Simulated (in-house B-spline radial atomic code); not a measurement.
## RPA and G0W0 on PBE0: neutral francium

Configuration [Rn] 7s1, highest spin, mean-field start PBE0. Computed with a B-spline radial code for spherical atoms: all electrons, scalar-relativistic (spin-free one-electron X2C), finite nucleus, each spin shell either full or empty, empty states to l = 9 with an (l + 1/2)⁻⁴ tail; G0W0 by contour deformation at full frequency.

Without the two-electron picture change, the correlation of inner shells comes somewhat too large for so heavy an element.

RPA overbinds a lone outer s electron by self-correlation, and G0W0 tends to as well.

Command:
```bash
python run_gw.py task.json out
```
Settings (radii: box in bohr, nucleus in fm):
```
Z                        87
electrons                87
configuration            [Rn] 7s1
hamiltonian              x2c
method                   pbe0
lmax                     9
rms_radius               5.6951
spin_polarised           True
box_radius               40
intervals                72
ion_configuration        [Xe] 4f14 5d10 6s2 6p6
```

Run time, properties included: 16 s on 1 thread of Intel(R) Xeon(R) Platinum 8488C, with other jobs on the host.

Energies (hartree):

| term | value |
| --- | --- |
| mean-field total | -24265.07524 |
| Hartree-Fock functional on these orbitals | -24258.56583 |
| direct second order | -8.6358 |
| second-order exchange | 2.1326 |
| SOSEX correction | 2.0155 |

Problem. What is the RPA correlation energy, and what remains with SOSEX?

Solution. RPA gives -7.6335 hartree (-2.39 eV per electron); RPA + SOSEX gives -5.618, and the second-order doubles -6.5032 hartree (no singles). SOSEX takes back 26 % of the RPA value.

Quasi-particle levels (eV):

```csv
level,occupied,mean field,Σx - vxc,Σc,QP weight,G0W0
7s up,yes,-2.753,-0.81,?,?,?
7s down,no,-1.166,2.08,-1.38,0.846,-0.468
```

G0W0 = mean field + (Σx - vxc) + Σc, with Σc (partial-wave tail included) taken at the quasi-particle energy. Only the outer levels were computed. Levels of low weight are left out.

Problem. Where does G0W0 put 7s up?

Solution. At -4.266 eV, with Σc = -0.70 eV and a quasi-particle weight of 0.853. The tabulated removal energy is 4.073 eV (NIST, measured); the calculation leaves out spin-orbit coupling, Breit and QED terms, and what these don't explain is the method's own error.

Problem. What does it cost to remove one electron (to [Xe] 4f14 5d10 6s2 6p6) by differences of total energies, each species on its own start (correlation terms add to the Hartree-Fock functional)?

Solution. PBE0 4.040 eV, Hartree-Fock functional 3.546 eV, + RPA 4.321 eV, + RPA + SOSEX 3.978 eV, + second order 4.351 eV. Tabulated: 4.073 eV (NIST, measured); the calculation leaves out spin-orbit coupling, Breit and QED terms, and what these don't explain is the method's own error.
